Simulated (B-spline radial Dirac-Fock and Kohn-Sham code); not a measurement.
# Electron momentum distribution of Pu⁵⁰⁺: Compton profiles

System: plutonium as Pu⁵⁰⁺ in the configuration [Kr] 4d8.

The run's input, task.json:

```json
{"items": [{
  "Z": 94,
  "q": 50,
  "cfg": [[1, 0, 2], [2, 0, 2], [2, 1, 6], [3, 0, 2], [3, 1, 6], [3, 2, 10], [4, 0, 2], [4, 1, 6], [4, 2, 8]],
  "A": 244,
  "rrms": 5.8948,
  "do": ["scatter"],
  "s": [0.0, 0.08, 0.1, 0.12, 0.15, 0.19, 0.23, 0.29, 0.36, 0.44, 0.55, 0.69, 0.85, 1.06, 1.31, 1.63, 2.02, 2.51, 3.11, 3.86, 4.8, 5.95, 7.39],
  "pz": [0, 0.1, 0.2, 0.3, 0.4, 0.5, 0.6, 0.8, 1.0, 1.2, 1.4, 1.6, 1.8, 2.0, 2.5, 3.0, 4.0, 5.0, 7.0, 10.0, 15.0, 20.0, 30.0, 40.0, 60.0, 100.0],
  "hv_scatter": [1000, 2000, 5000, 8047.8, 17479.3, 30000, 100000, 500000]
}]}
```

Command: `python xray_run.py task.json out`

These are calculated numbers from an atomic code on a B-spline grid; the model is the impulse approximation on configuration-average Dirac-Fock orbitals. pz is in atomic units of momentum; subshell profiles are per electron, for a selection of subshells; open shells are spread over both j values by their weights.

```csv
pz,J total,J 3p1/2,J 3p3/2,J 4p1/2,J 4d5/2
0,1.701,0.0325,0.0362,0.0627,0.0502
0.6,1.696,0.0325,0.0362,0.0626,0.0502
0.8,1.692,0.0325,0.0362,0.0626,0.0502
1,1.687,0.0325,0.0362,0.0626,0.0502
1.2,1.682,0.0325,0.0362,0.0626,0.0502
1.4,1.675,0.0325,0.0362,0.0625,0.0502
1.6,1.667,0.0325,0.0362,0.0623,0.0502
1.8,1.658,0.0324,0.0362,0.0622,0.0502
2,1.648,0.0324,0.0361,0.0619,0.0502
2.5,1.617,0.0324,0.0361,0.0610,0.0501
3,1.579,0.0323,0.0360,0.0595,0.0500
4,1.483,0.0321,0.0355,0.0543,0.0490
5,1.364,0.0316,0.0347,0.0465,0.0467
7,1.091,0.0296,0.0316,0.0275,0.0368
10,0.7429,0.0241,0.0238,0.00905,0.0169
15,0.4440,0.0125,0.0101,0.00551,0.00345
20,0.2879,0.00477,0.00330,0.00348,0.00290
30,0.1267,0.00125,0.00163,0.000471,0.00133
40,0.06232,0.00117,0.00132,0.000330,0.000365
60,0.02068,0.000557,0.000391,0.000182,2.86e-05
100,0.004954,8.09e-05,3.02e-05,2.67e-05,< 1e-6
```

J(0) = 1.701. The 4p3/2 subshell gives the largest part, 16 %.

Mean momentum ⟨p⟩ by subshell (a.u.): 1s1/2 116, 2s1/2 41.2, 2p1/2 53.4, 2p3/2 42.4, 3s1/2 20.6, 3p1/2 24.5, 3p3/2 21.3, 3d3/2 25.4, 3d5/2 24.5, 4s1/2 12.2, 4p1/2 13.7, 4p3/2 12.5, 4d3/2 14.2, 4d5/2 13.8.
